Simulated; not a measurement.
Input (B3LYP-D3(BJ)/def2-TZVP):

Input:
```yaml
crystal:
  periodic: [false, false, false]
  atoms:
    - {symbol: In, position_ang: [-0.02965182, -0.00989194, 0.00562346]}
    - {symbol: Cl, position_ang: [-0.30522021, 1.67371405, -1.53629113]}
    - {symbol: Cl, position_ang: [0.24675951, -1.69379243, 1.54774349]}
basis:
  gaussian:
    orbitals: def2-TZVP
hamiltonian:
  xc: b3lyp
  dispersion: d3bj
total_charge: 1
relax: {f_tol: 0.002, max_steps: 150}
```

End of the output:

```
mean field -30216.70952517 eV, -1110.4435934286 hartree, gradient 8.0e-6 eV, S^2 0.000000; 0 other end points of the search recorded, 0 dependent functions left out
the calculation of the forces begins
reference -30216.70975499 eV, -1110.4436018743 hartree; 27, 27 occupied and 97, 97 virtual orbitals, 991 factors
relax step   5: F+E_penalty+E_count = -30216.86185384 eV  Δ(F+E_penalty+E_count) = -7.898e-7 eV  max|allowed force component| = 1.962e-5 eV/Å  Δτ_max = 0.0002 Å  (21 SCF iters, accepted)
integrals: 0.05 GiB planned
991 factors; their error is unknown
mean field: 0.46 GiB planned
mean field -30216.70952517 eV, -1110.4435934286 hartree, gradient 1.0e-5 eV, S^2 0.000000; 1 other end points of the search recorded, 0 dependent functions left out
the calculation of the forces begins
reference -30216.70975499 eV, -1110.4436018743 hartree; 27, 27 occupied and 97, 97 virtual orbitals, 991 factors
Total energy: -30216.86208366 eV, -1110.4491998497 hartree
Atom 0 at    -0.029381    -0.009991     0.005693 Å, force     0.000020     0.000001    -0.000003 eV/Å
Atom 1 at    -0.296286     1.618430    -1.485651 Å, force    -0.000009    -0.000003     0.000004 eV/Å
Atom 2 at     0.237554    -1.638410     1.497034 Å, force    -0.000010     0.000002    -0.000001 eV/Å
Dipole moment:    -0.000009    -0.000000     0.000001 e Å
```
